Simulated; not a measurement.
Computed with an electronic-structure code on PBE0-D4/def2-TZVP structures; ΔE is electronic, products minus reactants. CCSD(T)/CBS is the MP2 limit (def2-TZVPP, def2-QZVPP) plus CCSD(T) − MP2 in def2-TZVPP, frozen cores. This one scheme is used for every species. DFT in def2-TZVPP. B3LYP here is the variant with VWN-RPA as its local correlation; programs differ in this. One conformer a species, not always the lowest.

Reaction (silylene formation by 1,1-elimination): `O[SiH2]C[SiH](O)O` → `OC[SiH2]O` + `O[SiH]`

Is it downhill or uphill in electronic energy at CCSD(T)/CBS, and by how much? (Best estimate.)

The calculation gave: Uphill: ΔE = +440.4 kJ/mol.

What do these levels give: B3LYP-D4, HF/def2-TZVPP, CCSD(T)/def2-TZVPP, HF/def2-QZVPP, MP2/def2-QZVPP, SCS-MP2/def2-QZVPP? (An estimate is asked.)

The calculation gave: B3LYP-D4 425.1, HF/def2-TZVPP 423.9, CCSD(T)/def2-TZVPP 432.8, HF/def2-QZVPP 424.1, MP2/def2-QZVPP 463.9, SCS-MP2/def2-QZVPP 445.1 kJ/mol.

Largest T1 diagnostic among the species: 0.016.

From PBE to PBE0 (25 % exact exchange), in def2-TZVPP and without D4, ΔE moves by +23.9 kJ/mol. The D4 term adds +20.5 kJ/mol with B3LYP and +11.3 kJ/mol with PBE0; it sums over pairs of atoms, weighted by their polarisabilities, and B3LYP, whose exchange is more repulsive, gets the larger term.

Wall times of runs on species here (4 to 14 atoms): PBE0-D4/def2-TZVPP single point (3 runs), 0.3 to 3.9 s each on 2 to 4 threads, plus one NVIDIA H100 GPU for one of the runs; PBE0-D4/def2-TZVP vibrational analysis (2 runs), 6 s to 2.7 min each on 2 to 4 threads. They ran on various AMD EPYC and Arm Neoverse processors. The hosts and some GPUs were shared, and the program was a development build.
